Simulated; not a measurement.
Task: These are the eigenvalues of the occupied orbitals of an atom or ion with whole-number occupations (eV). All-electron calculation, Dirac Kohn-Sham, PBE, spin-unpolarised, spherical densities, point nucleus. Program: a radial shooting solver on a logarithmic mesh with Libxc functionals.

| orbital | eigenvalue |
|---|---|
| 1s1/2 | -98512.83 |
| 2s1/2 | -17966.97 |
| 2p1/2 | -17283.84 |
| 2p3/2 | -14532.06 |
| 3s1/2 | -4448.240 |
| 3p1/2 | -4139.446 |
| 3p3/2 | -3517.019 |
| 3d3/2 | -3017.881 |
| 3d5/2 | -2887.633 |
| 4s1/2 | -1103.329 |
| 4p1/2 | -967.4072 |
| 4p3/2 | -810.9354 |
| 4d3/2 | -591.6059 |
| 4d5/2 | -562.4644 |
| 4f5/2 | -276.1939 |
| 4f7/2 | -269.1482 |
| 5s1/2 | -256.8860 |
| 5p1/2 | -207.6527 |
| 5p3/2 | -174.8368 |
| 5d3/2 | -104.1166 |
| 5d5/2 | -99.5901 |
| 6s1/2 | -72.8496 |
| 6p1/2 | -59.1768 |

Which element is it, and in what charge state? The configuration may be excited. Open shells, if any, fill j = l - 1/2 first.

Result: Z = 86, radon, charge +5: Rn5+ in [Hg] 6p1. The list shows which subshells hold electrons but not how many an open one holds; the 1s level, -3620.3 hartree, gives Z - s = 85.1 by -(Z - s)^2/2, which with screening and relativity narrows Z to a few neighbours, and the depths of the outer levels then fix element, charge and occupations together.

The run behind this took 0.14 s of wall time on one thread (processor not recorded).
